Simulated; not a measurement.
Coupled-cluster diagnostics for (MeMg-mu-H)2 (C₂H₈Mg₂).

Geometry of the singlet (r2SCAN-D4/def2-SVP):

```xyz
12

C     2.388    1.727    1.882
C    -2.395   -1.721   -1.878
Mg    0.976    0.676    0.751
Mg   -0.945   -0.710   -0.759
H     0.218    0.765   -0.979
H    -0.180   -0.804    0.967
H     3.256    2.050    1.280
H     2.787    1.133    2.722
H     1.963    2.646    2.326
H    -2.644   -2.711   -1.456
H    -3.344   -1.158   -1.933
H    -2.079   -1.892   -2.923
```

Correlated methods freeze 4 core orbitals; core or outer-core shells of Mg are correlated, in sets that lack core-valence functions.

(1) Estimate the CCSD(T) correlation energy, the shares of MP2 and (T), T1 and the reference's ⟨S²⟩ for: charge 0, singlet, own geometry in def2-SVP; and the rough time on 2 threads of Intel Xeon Platinum 8259CL on a shared host.

Answers

(1) 
```tsv
state	basis	correlation (eV)	MP2 share (%)	(T) share (%)	T1	⟨S²⟩ (pure)	wall time
charge 0, singlet, own geometry	def2-SVP	-12.741	86.2	2.5	0.008	0.00 (0.00)	11 s
```
Customary marks for T1 are 0.02 (closed shells), 0.045 (open shells) and about 0.05 (3d metals). T1 stays under 0.02 throughout.
